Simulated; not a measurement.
Reactions of C₂H₇AlTe (`[AlH2][CH2]C[TeH]`).

Gas-phase electronic energies from the program, PBE0-D4/def2-TZVP geometries. CBS: MP2 limit from def2 TZ/QZ plus the TZ coupled-cluster correction, frozen cores. This one scheme is used for every species. Functionals use def2-TZVPP. Elements past krypton have def2 core potentials. For Br, Te outer-core shells are correlated without core-valence functions, which leaves a few kJ/mol of doubt a bond. Scalar relativity is left out up to krypton. Each species was taken in one conformer, which may not be the lowest.

```
                                                               reaction  PBE0-D4 (kJ/mol)  PBE-D4 (kJ/mol)  ωB97X-V (kJ/mol)  CCSD(T)/CBS(def2) (kJ/mol)
                  `[AlH2][CH2]C[TeH]` + NH₃ → `[NH2][AlH2]` + `CC[TeH]`              -105             -103              -112                        -110
`[AlH2][CH2]C[TeH]` + `N=C[SiH3]` → `N=C([SiH3])[TeH]` + `C[CH2][AlH2]`               -26              -32               -20                         -19
      `[AlH2][CH2]C[TeH]` + `C[SiH3]` → `C[SiH2][TeH]` + `C[CH2][AlH2]`              -100              -95               -95                         -92
      `[AlH2][CH2]C[TeH]` + `FC1C=N1` → `FC1N=C1[TeH]` + `C[CH2][AlH2]`               -27              -32               -24                         -18
                  `[AlH2][CH2]C[TeH]` + PH₃ → `P[TeH]` + `C[CH2][AlH2]`               -68              -66               -63                         -59
        `[AlH2][CH2]C[TeH]` + silanol → `[SiH3]OC[TeH]` + `[CH3][AlH2]`                36               31                34                          41
                    `[AlH2][CH2]C[TeH]` + HBr → `[AlH2][CH2]CBr` + H₂Te                 7                7                 4                          13
          `[AlH2][CH2]C[TeH]` + `COCF` → `COC(F)[TeH]` + `C[CH2][AlH2]`                20               15                18                          23
     `[AlH2][CH2]C[TeH]` + `[OH][AlH2]` → `[AlH2][O][AlH2]` + `CC[TeH]`              -165             -160              -175                        -174
            `[AlH2][CH2]C[TeH]` + `N=C=O` → `O=C=[N][AlH2]` + `CC[TeH]`              -154             -146              -162                        -161
```

Largest T1 diagnostic: 0.018, for `N=C=O`.

Wall-clock times of runs on species here (2 to 11 atoms): PBE0-D4/def2-TZVPP single point (25 runs), 0.25 to 3.3 s each on 2 to 4 threads; PBE-D4/def2-TZVPP single point (25 runs), 0.3 to 2.9 s each on 2 to 4 threads; wB97X-V/def2-TZVPP single point (25 runs), 0.75 to 9.5 s each on 2 to 4 threads; PBE0-D4/def2-TZVP relaxation (25 runs), 1.4 s to 3.1 min each on 2 to 4 threads; CCSD(T)/def2-TZVPP single point (25 runs), 0.75 s to 4.4 min each on 2 to 4 threads, plus one NVIDIA H100 GPU for one of the runs; PBE0-D4/def2-TZVP vibrational analysis (22 runs), 1.5 s to 2.5 min each on 2 to 4 threads. They ran on various AMD EPYC and Arm Neoverse processors (where recorded). Some hosts and some GPUs were shared with other jobs. The program was a development build.
